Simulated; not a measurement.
Bk XXX, 68 electrons, occupied as [Xe] 4f14. Calculated with a radial shooting solver on a logarithmic mesh with Libxc functionals: Dirac Kohn-Sham, PBE, spin-unpolarised, spherical densities, finite nucleus; Fermi nuclear charge, rms radius 5.82 fm (estimated from 0.836 A^(1/3) + 0.57 fm).

Normalised radial functions P(r) = r R(r) (large component), r in bohr:

```
   r/bohr * 4f7/2, o 5p3/2 (the largest magnitude, 1.86, reaches the edge; | marks zero, & curves that meet)
 0.001676                             &
 0.002481                             &
 0.003672                             *o
 0.005477                             *o
 0.008106                             * o
    0.012                             *   o
  0.01775                             *     o
  0.02628                             *      o
  0.03889                             |*    o
  0.05755                             o *
  0.08517                     o       |     *
    0.126                     o       |             *
   0.1865                             |    o                 *
   0.2783                             |            o             *
   0.4118                        o    |                   *
   0.6095       o                     |       *
    0.902                o            |*
    1.335                           o *
    1.976                             &
```

4f7/2: eigenvalue -1258.5 eV, 0 radial nodes, <r> = 0.316 bohr, 90 % of the charge inside 0.483 bohr. 5p3/2: eigenvalue -937.09 eV, 3 radial nodes at r = 0.0584, 0.164, 0.379 bohr, <r> = 0.637 bohr, 90 % of the charge inside 0.891 bohr.

The calculation behind this took 0.14 s on one thread (processor not recorded).
